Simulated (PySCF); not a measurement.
This PySCF input asks for the NMR shieldings of SMILES [SiH3][S][GeH2][GeH2][SiH3], Ge$_{2}$H$_{10}$SSi$_{2}$; the geometry comes from GFN2-xTB.

```python
import basis_set_exchange as bse
import numpy as np
from pyscf import gto, dft
from pyscf.prop import nmr

atoms = """
Si    2.481597   -1.002183   -0.094327
S     1.609523   -0.398334    1.760756
Ge    0.496866    1.399829    1.066419
Ge   -1.132787    0.954407   -0.658864
Si   -2.428068   -1.006696   -0.524258
H     3.410033    0.027852   -0.551588
H     3.134495   -2.255081    0.239640
H     1.404653   -1.179076   -1.073307
H    -0.085946    1.936820    2.364752
H     1.546175    2.449193    0.698545
H    -1.967448    2.220376   -0.697002
H    -0.378733    1.111723   -1.969507
H    -1.550636   -2.176956   -0.472071
H    -3.252990   -0.958842    0.683292
H    -3.291148   -1.115042   -1.700910
"""
names = dict.fromkeys(["Si", "S", "Ge", "H"], "pcSseg-1")
basis = {el: gto.basis.parse(bse.get_basis(n, elements=[el], fmt="nwchem")) for el, n in names.items()}
mol = gto.M(atom=atoms, basis=basis, charge=0, verbose=0)
mf = dft.RKS(mol, xc="PBE0")
mf.grids.level = 2
mf.grids.alignment = dft.numint.BLKSIZE   # the property module wants whole blocks of grid points
mf.conv_tol = 1e-9
mf.kernel()

calc = nmr.RKS(mf)   # GIAO
C = mf.mo_coeff
Co = C[:, mf.mo_occ > 0]
resp = mf.gen_response(singlet=True, hermi=2)
def vind(x):   # induced exchange potential for any number of trial vectors
    d = np.einsum("pi,xij,qj->xpq", C, 2 * x.reshape(-1, C.shape[1], Co.shape[1]), Co, optimize=True)
    return np.einsum("xpq,pi,qj->xij", resp(d - d.transpose(0, 2, 1)), C, Co, optimize=True).ravel()
mo1, _ = nmr.rhf.solve_mo1(calc, with_cphf=vind)
sigma = calc.kernel(mo1)
for i, s in enumerate(sigma):   # ppm
    print("%2d %-2s %9.2f" % (i, mol.atom_pure_symbol(i), np.trace(s) / 3))
```

**Question.** Give the expected output.

**Answer.** 
```
 0 Si    404.37
 1 S     839.66
 2 Ge   1470.19
 3 Ge   1708.61
 4 Si    459.44
 5 H      27.10
 6 H      26.97
 7 H      27.16
 8 H      26.72
 9 H      26.53
10 H      28.38
11 H      27.99
12 H      27.91
13 H      28.00
14 H      27.97
```

These numbers come from an equivalent density-fitted implementation of the same equations, which agrees with the script to about 0.01 ppm for H and up to a few tenths of a ppm for heavy atoms, so last digits may differ.

Relativistic effects, spin–orbit coupling among them, are left out; they matter for Ge and for the light atoms bonded to it.

Size and cost of the density-fitted run: 204 basis functions, 81 s wall time on 1 thread of an Arm Neoverse N1, shared host; peak memory 0.86 GiB.
